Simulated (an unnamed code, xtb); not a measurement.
One start, two levels: H3O3Si (intended: SMILES O[Si](O)O), torsions set: O1-Si2-O3-H6 = 90 deg, O1-Si2-O4-H7 = 90 deg.

```xyz
7

O      0.8407    -1.2465    -0.2169
Si     0.4320     0.2224     0.3652
O     -1.2043     0.1633     0.5528
O      0.9107     1.3553    -0.6954
H      0.2906    -1.9940     0.0083
H     -1.5788    -0.1319     1.3778
H      0.3092     1.6314    -1.3916
```
Charge 0, spin multiplicity 2.

With GFN2-xTB as run in xtb the first stationary point (minimum) lies 1.22 kcal/mol below the start; the intended bonds are there; point group Cs.

Q: What does PBE0/def2-TZVP, unrestricted (unnamed code) give from the same start?

A: The same connectivity: the first stationary point (minimum) lies 3.61 kcal/mol below the start; the intended bonds are there; point group C1.
Distances (Å): O1–Si2 1.642, O1–H5 0.959, Si2–O3 1.648, Si2–O4 1.638, O3–H6 0.959, O4–H7 0.961; angles (°): Si2–O1–H5 116.6, O1–Si2–O3 106.2, O1–Si2–O4 106.2, O3–Si2–O4 114.1, Si2–O3–H6 117.0, Si2–O4–H7 116.2. GFN2-xTB: This xTB method has no spin polarisation; the multiplicity only sets the occupations.
PBE0: Another start of this set ends 0.31 kcal/mol lower at this level (same bonds; that end against this one: another conformation, H–O–Si–O torsions 61/178° against 10/39/73/106/161/170°; C3).
PBE0: <S²> = 0.75. Bonds are judged by distance (1.2 times the sum of covalent radii, 1.32 for bridging hydrogen, 1.5 where pieces are held stiffly; atoms across a flat four-ring of two O, N, S or halogen bridges, and doubly bridged s-block atoms, are not joined).
